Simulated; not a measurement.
All-electron atom: Ra2+ in [Rn]. Calculated with a radial shooting solver on a logarithmic mesh with Libxc functionals: scalar-relativistic Kohn-Sham, PBE, spin-polarised, spherical densities, point nucleus.

Local quantities along the radius. ELF = 1/(1 + alpha^2) is the electron localisation function; alpha = (tau - tau_W)/tau_unif compares the Pauli kinetic energy density with that of the uniform gas (summed over spins). tau is taken from the large components.

```
   r/bohr * ELF (the largest magnitude, 0.999, reaches the edge; | marks zero)
 0.001733 |                                                      *
 0.002368 |                                                      *
 0.003261 |                                                      *
 0.004455 |                                                      *
 0.006135 |                                                     *
 0.008381 |                                                   *
  0.01154 |                                           *
  0.01589 |                         *
  0.02171 |                  *
   0.0299 |                             *
  0.04085 |                                        *
  0.05626 |                                  *
  0.07748 |                  *
   0.1058 |                              *
   0.1458 |                                     *
   0.1991 |                 *
   0.2742 |                             *
   0.3777 |                                     *
   0.5159 |                   *
   0.7105 |                             *
   0.9707 |                                *
    1.337 |                   *
    1.826 |                                   *
    2.515 |                                        *
    3.463 |                  *
    4.731 |*
    6.516 *
```

On this mesh the ELF has minima near r = 0.022, 0.077, 0.20, 0.61, 1.3 bohr, which separate the shells, and maxima near 0.041 (0.74), 0.15 (0.69), 0.32 (0.70), 0.83 (0.66), 2.1 (0.76).

Self-consistent cycle (total energy in hartree, residual of the potential): 1: -24958.77495, 2e+01; 2: -24971.49384, 9e+00; 3: -24973.96512, 1e+00; 4: -24973.71621, 3e-01; 5: -24973.72903, 6e-02; 6: -24973.73795, 8e-03; 7: -24973.73809, 5e-03; 8: -24973.73807, 7e-04; 9: -24973.73806, 1e-05; 10: -24973.73806, 5e-06; 11: -24973.73806, 3e-06; 12: -24973.73806, 5e-08; 13: -24973.73806, 3e-08; 14: -24973.73806, 2e-09.

Run time: the run behind this took 0.37 s of wall time on one thread of Intel Xeon Platinum 8375C. The host was shared with other jobs.
